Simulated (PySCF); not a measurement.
H₄As₂F₄Ga₂, singlet, geometry from GFN2-xTB (such geometries of metal compounds can be far from the true shape). Base run: DF-HF/STO-3G (PySCF).

PySCF was given this input:
```python
from pyscf import gto, scf

mol = gto.Mole()
mol.atom = '''
    Ga    1.26531324    1.17305256    0.54146804
    Ga   -0.96081441   -1.08955435   -0.41090801
    As    0.32204040    3.33058346    0.07443057
    H    -0.22281434    3.36374378    1.48172250
    H    -0.90975277    2.61474262   -0.38571392
    F     2.73892581    0.41405079    1.17682113
    F     0.72150626   -0.11475080   -1.06864127
    As   -0.84601771   -3.47434229   -0.41827585
    H    -1.55210633   -3.47678547    0.91491276
    H     0.47260851   -3.35986031    0.28907711
    F    -0.19809595   -0.14818381    1.27370445
    F    -2.14413035    0.18374569   -0.82638047
'''
mol.basis = 'sto-3g'
mol.verbose = 4
mol.build()

mf = scf.RHF(mol)
mf = mf.density_fit(auxbasis='def2-universal-jkfit')
mf.kernel()
```

The base run was repeated with changes; each row names its change, and settings that it needs were set with it.

```json
[
 {"change": "base", "E (Eh)": "-8614.94756", "HOMO (eV)": "-7.16", "HOMO-LUMO gap (eV)": "13.16", "dipole (D)": "1.07", "core-seconds (rough)": "4", "outcome": "converged"},
 {"change": "functional = r2scan", "E (Eh)": "-", "HOMO (eV)": "-", "HOMO-LUMO gap (eV)": "-", "dipole (D)": "-", "core-seconds (rough)": "-", "outcome": "not converged"},
 {"change": "functional = b3lyp", "E (Eh)": "-8621.70086", "HOMO (eV)": "-1.70", "HOMO-LUMO gap (eV)": "3.13", "dipole (D)": "1.03", "core-seconds (rough)": "20", "outcome": "converged"},
 {"change": "functional = m06l", "E (Eh)": "-8622.04685", "HOMO (eV)": "0.13", "HOMO-LUMO gap (eV)": "0.70", "dipole (D)": "1.23", "core-seconds (rough)": "100", "outcome": "converged"},
 {"change": "functional = blyp", "E (Eh)": "-8621.32850", "HOMO (eV)": "0.59", "HOMO-LUMO gap (eV)": "0.30", "dipole (D)": "0.97", "core-seconds (rough)": "50", "outcome": "converged"},
 {"change": "functional = scan", "E (Eh)": "-8622.65948", "HOMO (eV)": "0.15", "HOMO-LUMO gap (eV)": "0.60", "dipole (D)": "1.15", "core-seconds (rough)": "100", "outcome": "converged"},
 {"change": "functional = wb97x_v", "E (Eh)": "-", "HOMO (eV)": "-", "HOMO-LUMO gap (eV)": "-", "dipole (D)": "-", "core-seconds (rough)": "-", "outcome": "cut at the time limit"},
 {"change": "functional = b3lyp; dispersion = d4", "E (Eh)": "-8621.72439", "HOMO (eV)": "-1.70", "HOMO-LUMO gap (eV)": "3.13", "dipole (D)": "1.03", "core-seconds (rough)": "20", "outcome": "converged"},
 {"change": "functional = bp86", "E (Eh)": "-8622.51729", "HOMO (eV)": "0.36", "HOMO-LUMO gap (eV)": "0.28", "dipole (D)": "1.11", "core-seconds (rough)": "60", "outcome": "converged"},
 {"change": "functional = b3lyp5", "E (Eh)": "-8621.03763", "HOMO (eV)": "-1.60", "HOMO-LUMO gap (eV)": "3.13", "dipole (D)": "1.03", "core-seconds (rough)": "30", "outcome": "converged"},
 {"change": "functional = camb3lyp", "E (Eh)": "-8621.79923", "HOMO (eV)": "-3.58", "HOMO-LUMO gap (eV)": "6.29", "dipole (D)": "1.13", "core-seconds (rough)": "30", "outcome": "converged"},
 {"change": "functional = mn15", "E (Eh)": "-8611.05215", "HOMO (eV)": "-2.69", "HOMO-LUMO gap (eV)": "5.11", "dipole (D)": "0.90", "core-seconds (rough)": "40", "outcome": "converged"},
 {"change": "functional = revpbe", "E (Eh)": "-", "HOMO (eV)": "-", "HOMO-LUMO gap (eV)": "-", "dipole (D)": "-", "core-seconds (rough)": "-", "outcome": "not converged"}
]
```

Totals shift with the method and basis; they matter in differences.
